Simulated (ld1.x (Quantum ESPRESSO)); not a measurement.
Scattering properties, TM potential for indium

- Element: In (Z = 49)
- Generator: ld1.x (Quantum ESPRESSO) 7.5
- Type: norm-conserving Troullier–Martins (Kleinman–Bylander form)
- Functional: PBE
- Relativity: scalar-relativistic
- Frozen core: [Kr] 4d10
- Valence charge: 3
- Reference configuration: 5s1.5 5p1.5
- Partial waves: 5p (bound): rc 2.40 bohr; 5s (bound): rc 2.15 bohr
- Local potential: the s channel
- Core correction: none

The phase is arctan(r·u′/u) with u = r·R(r), unwrapped; energies in Ry, scanned from -3 to 5 Ry. A pole is an energy at which the radial function vanishes at the test radius. The pseudo phase is shifted by a multiple of π to meet the all-electron one at the reference energy, and phase errors are pseudo minus all-electron; the curves can meet again beyond the range given. Levels narrower than the energy grid can be missing from the lists of poles.

```
channel  radius (bohr)  reference energy (Ry)  poles, all-electron  poles, pseudo  unbroken range about the reference energy with phases within 0.05 rad  phase error 1 Ry above the reference energy (rad)
      s           2.59                  -0.64                 1.03           0.98                                                              below 2.8                                             -0.004
      p           2.59                  -0.21                 2.31           2.18                                                              below 3.9                                             -0.008
```

Phases in the s channel:

```tsv
E (Ry)	all-electron	pseudo
-3.00	1.281	1.280
-2.52	1.231	1.229
-2.04	1.147	1.145
-1.56	0.974	0.971
-1.08	0.468	0.466
-0.60	-0.711	-0.711
-0.12	-1.260	-1.262
0.36	-1.448	-1.452
0.84	-1.543	-1.549
1.32	-1.605	-1.615
1.80	-1.655	-1.671
2.28	-1.703	-1.728
2.76	-1.756	-1.803
3.24	-1.824	-1.925
3.72	-1.929	-2.207
4.20	-2.131	-3.148
4.68	-2.641	-4.133
```

Run time: the run behind this took 1.4 s of wall time on one thread (processor not recorded).
